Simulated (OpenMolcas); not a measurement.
Lines of Er3+: computed and rescaled rates

```json
{
  "Program": "OpenMolcas 26.06",
  "Method": "CASSCF",
  "Basis": "ANO-R3 [10s8p5d5f3g2h]",
  "Scalar Hamiltonian": "X2C, finite nucleus",
  "Active space": "11 electrons in 7 orbitals (4f)",
  "State averaging": "2S+1 = 4 odd, 35 roots (21 in the spin-orbit step); 2S+1 = 2 odd, 43 roots kept (CI in the orbitals of an earlier block, 35 in the spin-orbit step)",
  "Spin-orbit coupling": "state interaction with AMFI integrals over the reference wave functions, term energies averaged over their components"
}
```

Rates come from the transition moments of the reference wave functions (E1 and E2 in the length form). At fixed line strength A goes as λ^-3 for E1 and M1 and as λ^-5 for E2, so a rate at the computed wavelength can be rescaled to the measured one. Measured vacuum wavelengths follow from level energies in the list in Tchang-Brillet, Wyart, Meftah and Ait Mammar, Atoms 6, 52 (2018). Branching counts decays inside the model space alone, at computed energies, and the table is only a selection of the M1 lines, drawn from those between levels with measured partners.

```tsv
Upper	Lower	Type	λ computed (nm)	λ measured (nm)	Miss in energy %	A computed (s-1)	A rescaled (s-1)	Branching %
4f¹¹ ⁴I°_9/2	4f¹¹ ⁴I°_11/2	M1	3813	4354	+14.2	7.48e-01	5.02e-01	100.0
4f¹¹ ⁴I°_11/2	4f¹¹ ⁴I°_13/2	M1	2389	2729	+14.2	3.77e+00	2.53e+00	100.0
4f¹¹ ⁴F°_9/2 [65 %]	4f¹¹ ⁴I°_9/2	M1	1738	3406	+96.0	1.71e+00		43.2
4f¹¹ ⁴I°_13/2	4f¹¹ ⁴I°_15/2	M1	1512	1537	+1.6	1.06e+01	1.01e+01	100.0
4f¹¹ ⁴F°_9/2 [65 %]	4f¹¹ ⁴I°_11/2	M1	1194	1911	+60.1	2.25e+00		56.8
```

Spin-changing lines and M1 lines between different terms are not rescaled, since their strength hangs on the term gaps too.

The largest correction is for 4f¹¹ ⁴I°_11/2 → 4f¹¹ ⁴I°_13/2 (M1): 3.77e+00 × (2389 / 2729)^3 = 2.53e+00 s-1, a factor of 0.671.

Notes on single computed levels and their measured partners. Energies are in cm⁻¹, and the miss is computed minus measured.

```tsv
Level	Measured	Computed	Miss	Term weight %	Paired by	Pair
4f¹¹ ⁴I°_11/2	10172	10798	+626	90	name (listed term from a fit)	firm
4f¹¹ ⁴I°_9/2	12469	13421	+952	75	name (listed term from a fit)	firm
4f¹¹ ⁴F°_9/2	15405	19174	+3769	65	name (listed term from a fit)	firm
```

"Name" means that the configuration has one term of that name, and list and calculation one level of it with that J. These measured values were read from a digital text, not a scan. The spin-orbit step lacks higher ⁴G° and ²G° terms of 4f¹¹, which would mix with 4f¹¹ ⁴F°_9/2 and lower it. The pairing is firm, so the calculation misses by these amounts.

These are rates of the free ion; in crystals, glasses and complexes forced electric-dipole and non-radiative decay shorten such lifetimes by orders of magnitude. No measured rate stands beside these. Rescaling mends the energy factor alone: line strengths can still be far off where a level mixes with configurations outside the active space, and weak or spin-changing lines hang on small mixing coefficients that depend on the term gaps too, so rescaling need not improve them.

High states are left out of the spin-orbit mixing, which shifts the levels that they would mix with. Measured partners are found by configuration, term and J, whatever the size of the miss. A level has none where the measured list used here lacks it or the names do not pair, as when under 55 % of the level is one term. A level without a partner can miss by more than the paired ones, and the real levels can be mixed otherwise than the computed ones. Only configurations of the active space appear.

The term weight is that of the spin-free term in the level, not the purity of its configuration. A share in square brackets marks a mixed level and gives the weight of the term that names it. ° marks odd parity.

The OpenMolcas run behind this took 32 s (wall time) on one thread of Arm Neoverse V1. Command: `OMP_NUM_THREADS=1 MOLCAS_MEM=2252 MOLCAS_PROJECT=a pymolcas a.inp > a.log`. The host was shared with other jobs, which can slow a run.
